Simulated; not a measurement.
Results of a calculation; reference values are marked as such.
The californium ion Cf+, 97 electrons, occupied as [Rn] 5f10 7f1 (not the ground configuration). Level of theory: scalar-relativistic Kohn-Sham, PBE, spin-polarised, spherical densities, finite nucleus; open shells are filled with parallel spins first (spin-orbit coupling, left out, can overturn this in heavy ions); Fermi nuclear charge, rms radius 5.84 fm (estimated from 0.836 A^(1/3) + 0.57 fm) (a radial shooting solver on a logarithmic mesh with Libxc functionals).

Unscreened Slater integrals over Kohn-Sham orbitals (hartree). They are taken over the spin-up orbitals.

integral,value
"F0(7f,7f)",0.061303
"F2(7f,7f)",0.031503
"F4(7f,7f)",0.022055
"F6(7f,7f)",0.017090
"F0(7f,5f)",0.088994
"F2(7f,5f)",0.0044215
"F4(7f,5f)",0.0013786
"F6(7f,5f)",0.00080938
"G0(7f,5f)",0.0011520
"G2(7f,5f)",0.0011402
"G4(7f,5f)",0.00084201
"G6(7f,5f)",0.00064353
"F0(7f,6p)",0.088445
"F2(7f,6p)",0.0065851
"G2(7f,6p)",0.00066487
"G4(7f,6p)",0.00055788
"F0(7f,6s)",0.088786
"G3(7f,6s)",0.00044410
"F0(5f,5f)",0.78275
"F2(5f,5f)",0.38341
"F4(5f,5f)",0.24873
"F6(5f,5f)",0.18207
"F0(5f,6p)",0.62068
"F2(5f,6p)",0.27200
"G2(5f,6p)",0.18060
"G4(5f,6p)",0.13228
"F0(5f,6s)",0.72369
"G3(5f,6s)",0.22635
"F0(6p,6p)",0.55000
"F2(6p,6p)",0.30006
"F0(6p,6s)",0.60577
"G1(6p,6s)",0.36954
"F0(6s,6s)",0.69170

Derived for the open shells (J is the average intra-shell exchange parameter used in DFT+U). 5f: F4/F2 = 0.649, F6/F2 = 0.475, J = (286 F2 + 195 F4 + 250 F6)/6435 = 0.03165 hartree. 7f: F4/F2 = 0.700, F6/F2 = 0.542, J = (286 F2 + 195 F4 + 250 F6)/6435 = 0.002732 hartree.

The run behind this took 0.39 s of wall time on one thread (processor not recorded).
